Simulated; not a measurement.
One elementary step

Start structure (CH6Ge, closed shell), relaxed at PBE0-D4/def2-TZVP:

```tsv
atom	x (Å)	y (Å)	z (Å)
Ge1	-0.8022	0.0752	0.9657
C2	0.6354	-0.8256	-0.1013
H3	-0.9765	1.4020	-0.6801
H4	-1.6480	1.0143	-0.6437
H5	0.0203	1.4143	1.2411
H6	1.2401	-0.1673	-0.7238
H7	0.2299	-1.6394	-0.7043
H8	1.3011	-1.2736	0.6464
```

The step: CH₄Ge ([CH3][GeH]) + H₂ → GeH₂ + CH₄; bonds formed: Ge1–H4, C2–H3; bonds broken: Ge1–C2, H3–H4. Program: an electronic-structure code. Basis: def2-TZVPP and def2-QZVPP. Cores are frozen in the correlated methods. Filled d shells of the heavier atoms are correlated. The def2 sets are not built for correlating such inner shells, so the correlated values are less sure here. Extrapolation: Hartree–Fock as exp(−7.88 √X), correlation as X^−2.97. Energies below are by CCSD(T) at an estimated basis limit (MP2 extrapolated from triple and quadruple zeta, plus CCSD(T) − MP2 in triple zeta).

(1) What are the electronic barrier and the energy of the step, from the start structure to the end structure? (An estimate is asked for; the value comes from the calculation.)

T1 diagnostic: at most 0.012.

Answers

(1) By the calculation: Barrier 0.854 eV; step energy -0.357 eV (downhill); reverse barrier, their difference, 1.211 eV. Barrier and step energy count from the start structure, the reverse barrier from the end structure.

The saddle point: One imaginary mode of 1301i cm⁻¹.
| pair | start (Å) | saddle (Å) | end (Å) |
| --- | --- | --- | --- |
| Ge1–H4 | 2.05 | 1.72 | 1.60 |
| C2–H3 | 2.81 | 1.52 | 1.10 |
| Ge1–C2 | 2.00 | 2.22 | 2.85 |
| H3–H4 | 0.78 | 1.05 | 2.21 |

Zero-point energy (harmonic, PBE0-D4): ZPE is 1.539 eV at the start and 1.538 eV at the saddle, so the barrier goes from 0.854 to 0.854 eV.

Labels in which every atom is bracketed show which atoms are joined, not bond orders.

For scale, one of the runs: CCSD(T)/def2-TZVPP, 163 basis functions, launched by `dft run in.yaml --threads 2 --pin off --events-out ev --progress --plain --max-ram 4352MiB`. Hardware: 2 CPU threads of an Arm Neoverse V2, shared host. Wall time 23 s; peak host memory 1.2 GiB.
